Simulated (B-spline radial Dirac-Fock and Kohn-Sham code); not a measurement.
# Cross section and asymmetry of the 6s subshell of Sg⁺

System: the Sg⁺ ion, configuration 1s2 2s2 2p6 3s2 3p6 3d10 4s2 4p6 4d10 4f14 5s2 5p6 5d10 5f14 6s2 6p6 6d3 7s2 (predicted ground configuration). The computed 6s threshold is 111.0 eV; without correlation, outer thresholds are uncertain by 1 to 2 eV. With an open shell the threshold is an average over the terms of the final ion.

These are calculated numbers from a B-spline atomic structure program; the model is Dirac-Hartree-Slater photoionisation with all multipoles and Dirac-Fock thresholds. Interchannel coupling and autoionising resonances are not included, so magnitudes near threshold are approximate.

Task: How do σ and β run from threshold to 400 eV kinetic energy?

Result: The cross section shows no minimum in this range. It is largest at the lowest energy, 0.300 Mb. β ranges from -0.74 (at 83.7 eV) to 0.09.

| kinetic energy (eV) | σ (Mb) | β |
| --- | --- | --- |
| 1.5 | 0.300 | -0.10 |
| 1.9 | 0.296 | -0.10 |
| 2.3 | 0.292 | -0.11 |
| 2.9 | 0.287 | -0.12 |
| 3.7 | 0.280 | -0.13 |
| 4.6 | 0.272 | -0.15 |
| 5.7 | 0.263 | -0.17 |
| 7.2 | 0.252 | -0.19 |
| 9.0 | 0.240 | -0.22 |
| 11.2 | 0.225 | -0.26 |
| 14.0 | 0.209 | -0.30 |
| 17.5 | 0.192 | -0.35 |
| 21.9 | 0.175 | -0.39 |
| 27.4 | 0.155 | -0.47 |
| 34.2 | 0.136 | -0.54 |
| 42.8 | 0.117 | -0.60 |
| 53.5 | 0.0994 | -0.66 |
| 66.9 | 0.0827 | -0.71 |
| 83.7 | 0.0677 | -0.74 |
| 104.7 | 0.0548 | -0.74 |
| 130.9 | 0.0442 | -0.69 |
| 163.6 | 0.0355 | -0.59 |
| 204.6 | 0.0283 | -0.45 |
| 255.8 | 0.0224 | -0.27 |
| 319.9 | 0.0176 | -0.10 |
| 400.0 | 0.0137 | 0.09 |
